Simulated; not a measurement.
The thorium ion Th3+, 87 electrons, occupied as [Rn] 6d1 (not the ground configuration).

Calculated with a radial shooting solver on a logarithmic mesh with Libxc functionals: scalar-relativistic Kohn-Sham, SCAN, spin-polarised, spherical densities, finite nucleus; open shells are filled with parallel spins first (spin-orbit coupling, left out, can overturn this in heavy ions); meta-GGA in the generalised Kohn-Sham scheme; Fermi nuclear charge, rms radius 5.7848 fm.

Energy parts (eV):
| part | energy |
|---|---|
| total | -719363.40 |
| kinetic | 837651.08 |
| electron-nucleus | -1811329.12 |
| Hartree | 266676.83 |
| exchange-correlation | -12362.19 |

Orbitals (lengths in bohr, moments of r in powers of bohr):
| orbital | occ. | eigenvalue (eV) | <1/r> |
|---|---|---|---|
| 1s down | 1 | -110054.4 | 117.9 |
| 1s up | 1 | -110054.4 | 117.9 |
| 2s up | 1 | -20462.69 | 27.81 |
| 2s down | 1 | -20462.67 | 27.81 |
| 2p up | 3 | -17134.21 | 23.49 |
| 2p down | 3 | -17134.19 | 23.49 |
| 3s up | 1 | -5161.474 | 10.27 |
| 3s down | 1 | -5161.469 | 10.27 |
| 3p up | 3 | -4227.859 | 9.050 |
| 3p down | 3 | -4227.852 | 9.050 |
| 3d up | 5 | -3385.791 | 8.409 |
| 3d down | 5 | -3385.779 | 8.409 |
| 4s up | 1 | -1322.800 | 4.468 |
| 4s down | 1 | -1322.779 | 4.468 |
| 4p up | 3 | -1016.283 | 3.957 |
| 4p down | 3 | -1016.265 | 3.957 |
| 4d up | 5 | -696.2904 | 3.572 |
| 4d down | 5 | -696.2688 | 3.572 |
| 4f up | 7 | -354.9835 | 3.220 |
| 4f down | 7 | -354.9602 | 3.220 |
| 5s up | 1 | -309.6322 | 1.986 |
| 5s down | 1 | -309.5077 | 1.986 |
| 5p up | 3 | -216.4689 | 1.722 |
| 5p down | 3 | -216.3274 | 1.723 |
| 5d up | 5 | -114.8424 | 1.421 |
| 5d down | 5 | -114.6840 | 1.422 |
| 6s up | 1 | -69.0993 | 0.8546 |
| 6s down | 1 | -68.9091 | 0.8556 |
| 6p up | 3 | -45.9987 | 0.6984 |
| 6p down | 3 | -45.5577 | 0.7054 |
| 6d up | 1 | -22.9376 | 0.4946 |

The highest occupied level is 6d up at -22.938 eV. The spin density at the nucleus is -3.390 e/bohr^3 (1s -0.036, 2s -0.112, 3s -0.144, 4s 0.616, 5s -2.120, 6s -1.593). Summed over all electrons, <r^2> = 55.72 bohr^2, which gives a Langevin (diamagnetic) susceptibility term of -44.1 x 10^-6 cm^3/mol. The density falls to 0.001 e/bohr^3 at r = 3.88 bohr. The electron density at the nucleus is 5.725e+06 e/bohr^3 (large components only).

Empty levels of this run are not shown, since the potential may be unsettled where no density lies.

Time and hardware: the calculation behind this took 0.33 s of wall time on one thread (processor not recorded).
